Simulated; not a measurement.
`CB(F)[SeH]` + `C/N=C\[SiH3]` → `CB(F)[SiH3]` + `C/N=C/[SeH]`  (redistribution)

Computed with an electronic-structure code on PBE0-D4/def2-TZVP structures; ΔE is electronic, products minus reactants. CCSD(T)/CBS is the MP2 limit (def2-TZVPP, def2-QZVPP) plus CCSD(T) − MP2 in def2-TZVPP, frozen cores. Double bonds are as drawn, so ΔE can hold a change between cis and trans. DFT in def2-TZVPP. For Se outer-core shells are correlated without core-valence functions, which leaves a few kJ/mol of doubt a bond. Scalar relativity is left out up to krypton. One conformer a species, not always the lowest.

```tsv
level	ΔE (kJ/mol)
ωB97X-V	98.5
PBE	89.3
r2SCAN	99.5
PBE0	95.2
HF/def2-TZVPP	102.8
MP2/def2-TZVPP	107.1
CCSD/def2-TZVPP	103.3
MP2/def2-QZVPP	108.4
```

Problem. What does CCSD(T)/CBS give? (Estimate.)

Solution. The program gave: +106.0 kJ/mol. The listed levels differ from it by -7.5, -16.7, -6.5, -10.8, -3.2, 1.1, -2.7, 2.4 kJ/mol.

Largest T1 diagnostic among the species: 0.013.

The D4 term adds +3.6 kJ/mol with B3LYP and +1.8 kJ/mol with PBE0; it sums over pairs of atoms, weighted by their polarisabilities, and B3LYP, whose exchange is more repulsive, gets the larger term. From PBE to PBE0 (25 % exact exchange), in def2-TZVPP and without D4, ΔE moves by +5.9 kJ/mol.

B3LYP here is the variant with VWN-RPA as its local correlation; programs differ in this.

CCSD(T)/CBS has its own doubt, a few kJ/mol and more with outer-core shells, so smaller differences from it don't rank the levels.

Wall times of runs on species here (8 to 11 atoms): PBE0-D4/def2-TZVPP single point (4 runs), 1.9 to 3.8 s each on 2 to 4 threads; PBE0-D4/def2-TZVP vibrational analysis (3 runs), 75 s to 3.1 min each on 2 threads. They ran on Arm Neoverse V1 or Arm Neoverse V2 (where recorded). Some hosts were shared, so the times are rough. The program was a development build.
